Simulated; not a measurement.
Reaction (substitution at a C–F bond): `OB(Cl)CF` + NH₃ → `NCB(O)Cl` + H–F

Computed with an electronic-structure code on PBE0-D4/def2-TZVP structures; ΔE is electronic, products minus reactants. CCSD(T)/CBS adds triple-zeta CCSD(T) − MP2 to the extrapolated MP2 energy (def2 sets, frozen cores). This one scheme is used for every species. DFT in def2-TZVPP. Each species was taken in one conformer, which may not be the lowest.

**Question.** Is it downhill or uphill in electronic energy at CCSD(T)/CBS, and by how much? (Estimate.)

**Answer.** The program gave: Downhill: ΔE = -25.8 kJ/mol.

**Question.** What do these levels give: CAM-B3LYP-D4, PBE, CAM-B3LYP, CCSD/def2-SVP, CCSD(T)/def2-TZVPP, MP2/CBS(def2)? (An estimate is asked.)

**Answer.** The calculation gave: CAM-B3LYP-D4 -12.7, PBE -13.4, CAM-B3LYP -9.4, CCSD/def2-SVP -18.8, CCSD(T)/def2-TZVPP -22.9, MP2/CBS(def2) -33.5 kJ/mol.

Largest T1 diagnostic among the species: 0.012.

From r2SCAN to r2SCAN0 (25 % exact exchange), in def2-TZVPP and without D4, ΔE moves by −5.0 kJ/mol. The D4 term adds −5.9 kJ/mol with B3LYP and −3.2 kJ/mol with PBE0; it sums over pairs of atoms, weighted by their polarisabilities, and B3LYP, whose exchange is more repulsive, gets the larger term. In def2-TZVPP, CCSD(T) changes the Hartree–Fock value by −16.9 kJ/mol (the triples alone add −1.6 kJ/mol) and MP2 changes it by −24.6 kJ/mol.

B3LYP here is the variant with VWN-RPA as its local correlation; programs differ in this.

Wall-clock times of runs on species here (2 to 10 atoms): PBE0-D4/def2-TZVPP single point (4 runs), 0.15 to 3 s each; B3LYP-D4/def2-TZVPP single point (4 runs), 0.25 to 4.6 s each; PBE0-D4/def2-TZVP relaxation (4 runs), 0.76 to 34 s each; PBE0-D4/def2-TZVP vibrational analysis (4 runs), 1.2 s to 2.2 min each. They ran on 2 to 4 threads of AMD EPYC 7R13 or Arm Neoverse V2 (where recorded). Some hosts were shared, and the program was a development build.
